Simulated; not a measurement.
Reaction (redistribution): `[SiH3][Sb]([SiH3])[Cl]` + `CCOB(C)F` → `CC[O][Sb]([SiH3])[Cl]` + `CB(F)[SiH3]`

Program: an electronic-structure code. Geometries: PBE0-D4/def2-TZVP. ΔE: electronic, gas phase. CBS: MP2 limit from def2 TZ/QZ plus the TZ coupled-cluster correction, frozen cores. Elements past krypton have def2 core potentials. For Sb outer-core shells are correlated without core-valence functions, which leaves a few kJ/mol of doubt a bond. Each species was taken in one conformer, which may not be the lowest.

`[SiH3][Sb]([SiH3])[Cl]`:

Z-matrix (Å, degrees):
```
Si
Sb 1 2.579
H 1 1.485 2 109.0
H 1 1.484 2 110.6 3 121.1
H 1 1.489 2 108.1 3 -118.6
Si 2 2.579 1 89.8 3 -165.4
Cl 2 2.379 1 92.9 3 -72.5
H 6 1.489 2 108.1 1 -76.1
H 6 1.484 2 110.7 1 44.2
H 6 1.485 2 109.0 1 165.3
```

`CCOB(C)F`:

Z-matrix (Å, degrees):
```
C
C 1 1.510
H 1 1.092 2 110.7
H 1 1.092 2 110.8 3 120.5
H 1 1.093 2 110.2 3 -119.9
O 2 1.424 1 110.9 3 -56.3
H 2 1.092 1 110.7 3 61.3
H 2 1.093 1 110.7 3 -178.8
B 6 1.348 2 122.4 1 -93.4
C 9 1.561 6 121.6 2 179.2
F 9 1.344 6 119.0 2 -0.9
H 10 1.094 9 110.3 6 121.1
H 10 1.090 9 112.4 6 -0.3
H 10 1.094 9 110.4 6 -121.9
```

`CC[O][Sb]([SiH3])[Cl]`:

```xyz
14

C     2.215   -0.798   -0.163
C     1.515    0.393   -0.776
O     0.110    0.324   -0.593
Sb   -0.728    1.271    0.899
Si   -3.023    0.317    0.167
Cl   -0.531   -0.378    2.603
H     3.286   -0.761   -0.378
H     1.811   -1.726   -0.572
H     2.081   -0.819    0.921
H     1.923    1.327   -0.363
H     1.688    0.422   -1.857
H    -3.495    1.023   -1.054
H    -3.997    0.540    1.267
H    -2.854   -1.132   -0.099
```

`CB(F)[SiH3]`:

Z-matrix (Å, degrees):
```
C
B 1 1.557
H 1 1.096 2 109.9
H 1 1.092 2 113.7 3 122.6
H 1 1.096 2 109.8 3 -114.9
F 2 1.332 1 118.9 3 -123.0
Si 2 2.045 1 124.9 3 57.2
H 7 1.490 2 110.4 1 -122.3
H 7 1.490 2 110.2 1 118.7
H 7 1.489 2 111.8 1 -1.7
```

| species | MP2/CBS(def2) energy (Eh) |
| --- | --- |
| `[SiH3][Sb]([SiH3])[Cl]` | -1281.51672 |
| `CCOB(C)F` | -318.77595 |
| `CC[O][Sb]([SiH3])[Cl]` | -1144.91212 |
| `CB(F)[SiH3]` | -455.30359 |

Problem. Work out ΔE.

Solution. ΔE = (-1144.91212) + (-455.30359) − (-1281.51672) − (-318.77595) = 0.07696 Eh = +2.09 eV. CCSD(T)/CBS gives +2.03 eV.

Largest T1 diagnostic among the species: 0.014.

From PBE to PBE0 (25 % exact exchange), in def2-TZVPP and without D4, ΔE moves by +0.16 eV. In def2-TZVPP, CCSD(T) changes the Hartree–Fock value by −0.16 eV (the triples alone add −0.04 eV) and MP2 changes it by −0.10 eV.

Wall times of runs on species here (10 to 14 atoms): PBE0-D4/def2-TZVPP single point (4 runs), 3.1 to 5.5 s each on 2 to 4 threads, plus one NVIDIA H100 GPU for 2 of the runs; PBE0-D4/def2-TZVP relaxation (4 runs), 18 to 38 s each on 2 to 4 threads, plus one NVIDIA H100 GPU for 2 of the runs; CCSD(T)/def2-TZVPP single point (4 runs), 4.8 s to 4.7 min each on 2 to 4 threads, plus one NVIDIA H100 GPU for 2 of the runs; PBE0-D4/def2-TZVP vibrational analysis (3 runs), 1.8 to 3.7 min each on 2 to 4 threads, plus one NVIDIA H100 GPU for one of the runs. They ran on AMD EPYC 7R13 or Arm Neoverse V1 (where recorded). Some hosts and some GPUs were shared, so the times are rough. The program was a development build.
